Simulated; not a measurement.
A structure relaxed at r2SCAN-D4/def2-SVP, charge 0, singlet:

```xyz
60

Sn   -0.418    0.409    2.447
O     0.312    1.821    1.065
Sn   -0.334    2.336   -0.875
O    -1.253    0.593   -1.618
Sn   -2.218   -1.006   -0.640
O    -1.327   -1.083    1.267
O     1.253   -0.593    1.618
Sn    2.218    1.006    0.640
O     1.327    1.083   -1.267
Sn    0.418   -0.409   -2.447
O    -0.312   -1.821   -1.065
Sn    0.334   -2.336    0.875
C    -2.131    1.420    3.211
O     0.969    1.333    3.879
O     2.841    1.651    2.645
C     2.161    1.690    3.702
O    -0.406   -1.089    4.052
O     0.224   -2.978    2.973
C    -0.105   -2.307    3.985
C    -2.019    3.561   -0.427
O     1.078    4.011   -0.730
O     2.892    3.058    0.232
C     2.251    4.011   -0.279
O    -0.224    2.978   -2.973
O     0.406    1.089   -4.052
C     0.105    2.308   -3.985
C    -4.115   -0.141   -0.199
O    -2.841   -1.651   -2.645
O    -0.969   -1.333   -3.878
C    -2.161   -1.690   -3.702
O    -2.892   -3.058   -0.232
O    -1.077   -4.012    0.731
C    -2.251   -4.011    0.280
C     4.114    0.139    0.198
C     2.131   -1.419   -3.212
C     2.020   -3.560    0.428
H    -2.586    2.019    2.409
H    -2.845    0.674    3.584
H    -1.805    2.078    4.028
H     2.683    2.094    4.598
H    -0.136   -2.867    4.947
H    -2.125    4.298   -1.235
H    -2.922    2.935   -0.373
H    -1.842    4.068    0.531
H     2.794    4.980   -0.342
H     0.135    2.867   -4.946
H    -4.383    0.556   -1.005
H    -4.849   -0.955   -0.140
H    -4.062    0.384    0.765
H    -2.683   -2.094   -4.598
H    -2.794   -4.980    0.343
H     4.387   -0.549    1.010
H     4.057   -0.396   -0.760
H     4.847    0.953    0.127
H     2.577   -2.032   -2.415
H     1.807   -2.064   -4.040
H     2.852   -0.672   -3.569
H     2.133   -4.290    1.241
H     1.838   -4.076   -0.525
H     2.920   -2.932    0.363
```

Problem. Give its formula and point group.

Solution. C12H24O18Sn6 (started as a model of: [RSn(O)(O2CR')]6, R = Me, R' = H). Point group Ci (tolerance 0.1 Å).

Problem. Summarise the bond lengths by kind (pairs closer than 1.2 times the sum of covalent radii, bridged metal pairs left out).

Solution. 30 × O–Sn 2.11 to 2.20 Å; 12 × C–O 1.26 Å; 6 × C–Sn 2.13 Å; 24 × C–H 1.10 to 1.11 Å.

In the def2 sets Sn takes a core potential; there is no spin–orbit coupling. Single mean-field runs in def2-SVP are fitted with def2-universal-jkfit.

The r2SCAN-D4/def2-SVP relaxation behind this (60 atoms in its input) took 2.1 min of wall time on one NVIDIA H100 GPU, with 4 threads of AMD EPYC 7R13. Launch command: `dft run in.yaml --threads 4 --pin off --events-out ev --progress --plain --max-ram 66560MiB --backend cuda --devices 0, --max-vram 37GiB`. The host and GPU were shared with other jobs. The program was a development build.
